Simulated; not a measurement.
`C#[C][Ga]([F])[F]` + `C=C` → `C=[CH][Ga]([F])[F]` + `C#C` at 500 K and 1 bar (formal exchange of groups at a Ga–C bond).

Isolated molecules relaxed with PBE0-D4/def2-TZVP; ΔE leaves out vibrations. CBS: MP2 limit from def2 TZ/QZ plus the TZ coupled-cluster correction, frozen cores. This one scheme is used for every species. For Ga outer-core shells are correlated without core-valence functions, which leaves a few kJ/mol of doubt a bond. Scalar relativity is left out up to krypton. Each species was taken in one conformer, which may not be the lowest.

```json
{"species": "`C#[C][Ga]([F])[F]`", "CCSD(T)/CBS energy (Eh)": "-2200.25765", "H − E (kJ/mol)": "99.0", "S (J/(mol·K))": "382.3"}
{"species": "`C=C`", "CCSD(T)/CBS energy (Eh)": "-78.48111", "H − E (kJ/mol)": "155.1", "S (J/(mol·K))": "245.3"}
{"species": "`C=[CH][Ga]([F])[F]`", "CCSD(T)/CBS energy (Eh)": "-2201.50275", "H − E (kJ/mol)": "163.3", "S (J/(mol·K))": "401.9"}
{"species": "`C#C`", "CCSD(T)/CBS energy (Eh)": "-77.22717", "H − E (kJ/mol)": "90.7", "S (J/(mol·K))": "225.3"}
```

H − E and S are ideal-gas, rigid-rotor, harmonic terms from PBE0-D4/def2-TZVP, for one conformer and one mirror image of each species. 1 Eh = 2625.50 kJ/mol, R = 8.31446 J/(mol·K).

Task: By hand: ΔE, ΔH, ΔS and ΔG.

Result: ΔE = (-2201.50275) + (-77.22717) − (-2200.25765) − (-78.48111) = 0.00884 Eh = 23.2 kJ/mol. Δ(H − E) = 163.3 + 90.7 − 99.0 − 155.1 = -0.1, so ΔH = 23.1 kJ/mol. ΔS = 401.9 + 225.3 − 382.3 − 245.3 = -0.4 J/(mol·K). ΔG = 23.1 − 500 × (-0.4)/1000 = 23.3 kJ/mol.

Task: By hand: the equilibrium constant, and the temperature at which ΔG would vanish if ΔH and ΔS stayed fixed.

Result: log₁₀ K = −ΔG/(RT ln 10) = -2.4. ΔH and −TΔS have one sign here, so there is no such temperature. One of them is within its doubt of zero, so this could turn.

The number of gas molecules stays the same, so ΔS is small and ΔH decides. A doubt of 5 kJ/mol in ΔE shifts log₁₀ K by 0.5 here. Other conformers and mirror images would add mixing entropy, several J/(mol·K) or more a flexible species. These are equilibria of isolated gas molecules and say nothing of rates. Largest T1 diagnostic: 0.015 (customary marks: 0.02 for closed shells, 0.045 for open ones).

Wall times of runs on species here (4 to 8 atoms): PBE0-D4/def2-TZVP relaxation (4 runs), 2.4 to 21 s each; PBE0-D4/def2-TZVP vibrational analysis (4 runs), 6 to 70 s each. They ran on 2 to 4 threads of AMD EPYC 7R13 or Intel Xeon 6975P-C (where recorded). Some hosts were shared with other jobs. The program was a development build.
